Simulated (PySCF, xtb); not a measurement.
diethyl ether cation (C4H10O), SMILES CCOCC (connectivity only; charge and spin as stated), charge +1, multiplicity 2. Other conformers were not sampled.

Harmonic wavenumbers (cm⁻¹) from GFN2-xTB in xtb 6.7.1 at its own minimum, in rising order: 51, 76, 158, 177, 235, 417, 439, 733, 752, 877, 974, 1014, 1038, 1053, 1055, 1056, 1103, 1148, 1179, 1261, 1274, 1303, 1329, 1365, 1370, 1383, 1394, 1422, 1422, 2711, 2716, 2861, 2864, 2986, 2988, 3026, 3029, 3073, 3073.

Problem. What does PBE-D3(BJ)/def2-SVP (PySCF) give at its own minimum? (Estimate from the structure and the level; the computed values follow.)

Solution. 45, 86, 183, 215, 239, 407, 451, 692, 725, 821, 884, 938, 981, 1017, 1019, 1051, 1061, 1102, 1161, 1241, 1254, 1286, 1299, 1330, 1348, 1367, 1374, 1396, 1398, 2740, 2773, 2957, 2971, 2976, 2977, 3075, 3075, 3101, 3101. Paired by order, the mean absolute difference is 34 cm⁻¹ and the zero-point energies are 80.6 and 80.2 kcal/mol.
